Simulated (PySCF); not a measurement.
C₃H₃, doublet (typed; the unrestricted solution is spin-contaminated), geometry from GFN2-xTB, with bond 4-3 at 3.0 times its length.

PySCF was given this input:
```python
from pyscf import gto, scf, dft

mol = gto.Mole()
mol.atom = '''
    C     0.00175930   -0.00079138    0.33446282
    C     0.00804284   -0.00361788    1.52903105
    C    -0.00590540    0.00265640   -1.12268107
    H     0.13171441    3.08534909   -2.19298036
    H     0.85747672   -0.55120368   -1.48748952
    H    -0.92082503   -0.46849982   -1.47793980
'''
mol.basis = 'pcseg-1'
mol.spin = 1
mol.verbose = 4
mol.build()

mf = dft.UKS(mol)
mf.xc = 'pbe'
mf.kernel()
mo_i, mo_e, stable_i, stable_e = mf.stability(internal=True, external=False, return_status=True, nroots=6, tol=1e-6)
print('internally stable:', stable_i, ' externally stable:', stable_e)
if not stable_i:
    umf = mf.copy()
    umf.scf_summary = {}
    umf.kernel(umf.make_rdm1(mo_i, mf.mo_occ))
```

What number of basis functions does PBE/pcseg-1 (PySCF) give?

57

Predict the Mulliken (on the basis functions themselves) charges in atom order from PBE/pcseg-1.

C1 -0.10, C2 -0.22, C3 -0.02, H4 0.01, H5 0.16, H6 0.16

These values belong to the state on which the SCF converged, which isn't shown to be the lowest.
